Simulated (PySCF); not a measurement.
The aim was a calculation of phosphorus atom (P), quartet with WB97X/def2-TZVP run with PySCF.

PySCF was given this input:
```python
from pyscf import gto, scf, dft

mol = gto.Mole()
mol.atom = '''
    P     0.000000    0.000000    0.000000
'''
mol.basis = 'def2-tzvp'
mol.charge = 0
mol.spin = 3
mol.verbose = 5
mol.build()

mf = dft.UKS(mol)
mf0 = mf
mf = mf0.density_fit(auxbasis='def2-universal-jkfit')
mf0.xc = 'wb97x'
mf.kernel()
mf.analyze()
```

What the program printed (banner, timings and long lists left out):

```
PySCF version 2.14.0

[INPUT] verbose = 5
[INPUT] max_memory = 4000
[INPUT] num. atoms = 1
[INPUT] num. electrons = 15
[INPUT] charge = 0
[INPUT] spin (= nelec alpha-beta = 2S) = 3
[INPUT] symmetry False subgroup None
[INPUT] Mole.unit = angstrom
[INPUT] Symbol           X                Y                Z      unit          X                Y                Z       unit  Magmom
[...]
[INPUT] ---------------- BASIS SET ----------------
[INPUT] l, kappa, [nprim/nctr], expnt,             c_1 c_2 ...
[INPUT] P
[...]
                                7863.2660552      0.0042678595308
                                1789.5227333      0.021931529186
                                506.27300165      0.085667168373
                                164.60698546      0.24840686605
                                58.391918722      0.46336753971
                                21.643663201      0.35350558156
[...]
                                30.550439817      0.095650470295
                                5.4537087661      -0.29454270186
[...]
                                1.2726688867      0.66109396473
[...]
                                111.58882756      0.020250297999
                                35.445936418      0.091580716787
                                12.990776875      0.25749454014
                                5.0486221658      0.42862899758
[...]
                                0.648                1
[...]
nuclear repulsion = 0
number of shells = 13
number of NR pGTOs = 63
number of NR cGTOs = 37
basis = def2-tzvp
ecp = {}

******** <class 'pyscf.df.df_jk.DFUKS'> ********
method = DFUKS
initial guess = minao
damping factor = 0
level_shift factor = 0
DIIS = <class 'pyscf.scf.diis.CDIIS'>
diis_start_cycle = 1
diis_space = 8
diis_damp = 0
SCF conv_tol = 1e-09
SCF conv_tol_grad = None
SCF max_cycles = 50
direct_scf = False
number electrons alpha = 9  beta = 6
XC library pyscf.dft.libxc version 7.1.2
    S. Lehtola, C. Steigemann, M. J. T. Oliveira, and M. A. L. Marques,  SoftwareX 7, 1–5 (2018)
XC functionals = LDA,VWN
    P. A. M. Dirac,  Math. Proc. Cambridge Philos. Soc. 26, 376 (1930)
    F. Bloch,  Z. Phys. 57, 545 (1929)
    S. H. Vosko, L. Wilk, and M. Nusair,  Can. J. Phys. 58, 1200 (1980)
radial grids:
    Treutler-Ahlrichs [JCP 102, 346 (1995); DOI:10.1063/1.469408] (M4) radial grids

becke partition: Becke, JCP 88, 2547 (1988); DOI:10.1063/1.454033
pruning grids: <function nwchem_prune>
grids dens level: 3
symmetrized grids: False
[...]
converged SCF energy = -339.989433858169  <S^2> = 3.7502798  2S+1 = 4.0001399
Total Energy =                        -339.989433858169377
[...]
0 P 3dxy        -0.00000   0.00000
0 P 3dyz        -0.00000  -0.00000
0 P 3dz^2       -0.00000   0.00000
0 P 3dxz         0.00000  -0.00000
0 P 3dx2-y2      0.00000  -0.00000
0 P 4dxy         0.00000  -0.00000
0 P 4dyz         0.00000  -0.00000
0 P 4dz^2        0.00000  -0.00000
0 P 4dxz        -0.00000   0.00000
0 P 4dx2-y2     -0.00000   0.00000
0 P 4f-3        -0.00000   0.00000
0 P 4f-2        -0.00000   0.00000
0 P 4f-1        -0.00000  -0.00000
0 P 4f+0         0.00000   0.00000
0 P 4f+1        -0.00000  -0.00000
0 P 4f+2        -0.00000   0.00000
0 P 4f+3         0.00000   0.00000

To work with the spin densities directly, `use mulliken_meta_spin()` only printing them here.

 ** Mulliken spin pop alpha/beta on meta-lowdin orthogonal AOs **
 ** Mulliken Spin Density (per AO)  **
spin_pop of  0 P 1s       -0.00000
spin_pop of  0 P 2s       -0.00022
spin_pop of  0 P 3s       -0.00067
spin_pop of  0 P 4s        0.00089
spin_pop of  0 P 5s        0.00001
spin_pop of  0 P 2px       0.00011
spin_pop of  0 P 2py       0.00011
spin_pop of  0 P 2pz       0.00011
spin_pop of  0 P 3px       0.99952
spin_pop of  0 P 3py       0.99952
spin_pop of  0 P 3pz       0.99952
spin_pop of  0 P 4px       0.00021
spin_pop of  0 P 4py       0.00021
spin_pop of  0 P 4pz       0.00021
spin_pop of  0 P 5px       0.00003
spin_pop of  0 P 5py       0.00003
spin_pop of  0 P 5pz       0.00003
spin_pop of  0 P 6px       0.00013
spin_pop of  0 P 6py       0.00013
spin_pop of  0 P 6pz       0.00013
spin_pop of  0 P 3dxy      0.00000
spin_pop of  0 P 3dyz      0.00000
spin_pop of  0 P 3dz^2    -0.00000
spin_pop of  0 P 3dxz      0.00000
spin_pop of  0 P 3dx2-y2    0.00000
spin_pop of  0 P 4dxy      0.00000
spin_pop of  0 P 4dyz      0.00000
spin_pop of  0 P 4dz^2     0.00000
spin_pop of  0 P 4dxz      0.00000
spin_pop of  0 P 4dx2-y2    0.00000
spin_pop of  0 P 4f-3      0.00000
spin_pop of  0 P 4f-2      0.00000
spin_pop of  0 P 4f-1      0.00000
spin_pop of  0 P 4f+0      0.00000
spin_pop of  0 P 4f+1      0.00000
spin_pop of  0 P 4f+2      0.00000
spin_pop of  0 P 4f+3      0.00000
 ** Mulliken Spin Density (per atom)  **
spin density of  0 P =      3.00000
 ** Mulliken pop alpha/beta on meta-lowdin orthogonal AOs **
 ** Mulliken pop       alpha | beta **
[...]
In total             9.00000 | 6.00000
 ** Mulliken atomic charges   ( Nelec_alpha | Nelec_beta ) **
charge of  0P =     -0.00000  (     9.00000      6.00000 )
Dipole moment(X, Y, Z, Debye):  0.00000, -0.00000,  0.00000
```

Question: Diagnose this run.

Answer: xc was set on the first object after density_fit() had made a second one. The run ends without an error, but with the wrong result: -339.98943 Eh against -341.25312 Eh for the correct input (793.0 kcal/mol). Signs: functional in use LDA,VWN in place of wb97x. Mend: set xc ahead of density_fit(), or leave density fitting out, as the correct input here does:
```diff
 mf = dft.UKS(mol)
-mf0 = mf
-mf = mf0.density_fit(auxbasis='def2-universal-jkfit')
-mf0.xc = 'wb97x'
+mf.xc = 'wb97x'
 mf.kernel()
```
